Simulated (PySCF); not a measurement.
Ranking problems on computed properties.

Species are written as SMILES; each is one conformer at its optimised geometry, gas phase (atoms past krypton carry core potentials, spin–orbit coupling is left out); the electronic structure was computed with PySCF and density fitting.

The conformers computed, where there is a choice (atom-mapped SMILES and torsion angles):
- `[CH3:1]/[CH:2]=[CH:3]/[CH2:4][As:5]([CH3:6])[CH3:7]`: C2–C3–C4–As5 -107°, C3–C4–As5–C6 73°
- `[F:1][C:2]([F:3])([F:4])[CH2:5][GeH2:6][SiH3:7]`: F1–C2–C5–Ge6 -65°, C2–C5–Ge6–Si7 47°
- `[CH3:1][CH2:2][S:3][CH3:4]`: C1–C2–S3–C4 -70°
- `[SiH3:1][CH2:2][C:3]1=[CH:4][CH:5]=[CH:6][BH:7][CH:8]=[CH:9]1`: Si1–C2–C3–C4 95°
- `[F:1][C:2]([F:3])([F:4])[SiH2:5][CH2:6][GeH3:7]`: F1–C2–Si5–C6 -56°, C2–Si5–C6–Ge7 -57°
- `[SiH3:1][S:2][SiH2:3][CH2:4][GeH3:5]`: Si1–S2–Si3–C4 180°, S2–Si3–C4–Ge5 179°
- `[Cl:1][CH:2]([Cl:3])[C:4]1=[CH:5][SiH2:6][CH:7]=[CH:8]1`: Cl1–C2–C4–C5 -119°
- `[CH3:1][N:2]([SiH3:3])[SiH2:4][OH:5]`: C1–N2–Si4–O5 -93°, H–O5–Si4–N2 67°

The conformers of `[AsH2]CC1CCCC1` aren't listed.

Question: Rank by vertical ionisation energy, lowest first (ΔSCF PBE0/def2-SVPD at PBE0-D3(BJ)/def2-SVP geometries).
A. `CCSC` (C3H8S)
B. `C(/C=C/C)[As](C)C` (C6H13As)
C. `FC(F)(F)[CH2][GeH2][SiH3]` (C2H7F3GeSi)
D. `[AsH2]CC1CCCC1` (C6H13As)

Answer: B (8.07 eV), A (8.50 eV), D (9.07 eV), C (10.32 eV).

Question: Rank by HOMO energy, highest first (CAM-B3LYP/def2-SVPD at PBE0-D3(BJ)/def2-SVP geometries).
A. `[SiH3]S[SiH2][CH2][GeH3]`
B. `C[O][W](=[O])(=[O])[O]C`
C. `FC(F)(F)[SiH2][CH2][GeH3]`
D. `[O+]#[C-]->[Ru]([Br])([Br])(<-[C-]#[O+])(<-[C-]#[O+])<-[C-]#[O+]`
E. `[SiH3]CC1=CC=CBC=C1`

Answer: E (-7.96 eV), A (-8.64 eV), D (-8.79 eV), B (-10.06 eV), C (-10.38 eV).

Question: Give the two extremes of that set in hartree.

Answer: `FC(F)(F)[SiH2][CH2][GeH3]`: -0.381 Eh; `[SiH3]CC1=CC=CBC=C1`: -0.293 Eh.

Question: Rank by static isotropic polarisability, lowest first (CAM-B3LYP/def2-SVPD at PBE0-D3(BJ)/def2-SVP geometries).
A. `C[O][W](=[O])(=[O])[O]C`
B. `[SiH2](S[SiH3])[CH2][GeH3]`
C. `FC(F)(F)[SiH2][CH2][GeH3]`
D. `[SiH3]CC1=CC=CBC=C1`
E. `[O+]#[C-]->[Ru]([Br])([Br])(<-[C-]#[O+])(<-[C-]#[O+])<-[C-]#[O+]`

Answer: A (79.6 au), C (84.6 au), B (122.3 au), D (131.1 au), E (138.1 au).

Question: Rank by lowest triplet excitation (Tamm–Dancoff), lowest first (TDA CAM-B3LYP/def2-SVPD at PBE0-D3(BJ)/def2-SVP geometries).
A. `[SiH2]([CH2][GeH3])C(F)(F)F`
B. `[SiH2]([CH2][GeH3])S[SiH3]`
C. `C[O][W](=[O])(=[O])[O]C`
D. `[SiH3]CC1=CC=CBC=C1`
E. `[O+]#[C-]->[Ru]([Br])([Br])(<-[C-]#[O+])(<-[C-]#[O+])<-[C-]#[O+]`

Answer: D (2.68 eV), E (3.40 eV), C (5.04 eV), B (5.75 eV), A (7.60 eV).

Question: By how much do the two ends of that ranking differ?

Answer: By 4.92 eV, between `FC(F)(F)[SiH2][CH2][GeH3]` and `[SiH3]CC1=CC=CBC=C1`.

Question: Rank by electronic spatial extent ⟨r²⟩ about the centre of nuclear charge, highest first (PBE0/def2-SVPD at PBE0-D3(BJ)/def2-SVP geometries).
A. `C/C=C/C[As](C)C` (C6H13As)
B. `C1=C[SiH2]C=C1C(Cl)Cl` (C5H6Cl2Si)
C. `[CH2](C(F)(F)F)[GeH2][SiH3]` (C2H7F3GeSi)
D. `CCSC` (C3H8S)

Answer: B (1784 bohr²), A (1585 bohr²), C (1470 bohr²), D (455 bohr²).

Question: Rank by smallest rotational constant, lowest first (PBE0-D3(BJ)/def2-SVP).
A. `[SiH3]S[SiH2][CH2][GeH3]` (CH10GeSSi2)
B. `CN([SiH3])[SiH2]O` (CH9NOSi2)
C. `[SiH3]CC1=CC=CBC=C1` (C7H11BSi)
D. `CCSC` (C3H8S)

Answer: A (0.397 GHz), C (0.696 GHz), B (1.592 GHz), D (3.184 GHz).

Wall-clock times: PBE0-D3(BJ)/def2-SVP geometry optimisation (4 runs, 12 to 20 atoms), 12 s to 3.9 min each; TDDFT PBE0/def2-SVPD (5 runs, 12 to 20 atoms), 23 s to 7.7 min each; TDDFT CAM-B3LYP/def2-SVPD (5 runs, 11 to 20 atoms), 2.4 to 11 min each. They ran on one thread of various Arm Neoverse and Intel Xeon processors (where recorded). This isn't a like-for-like benchmark. Some hosts were shared, so the times are rough.
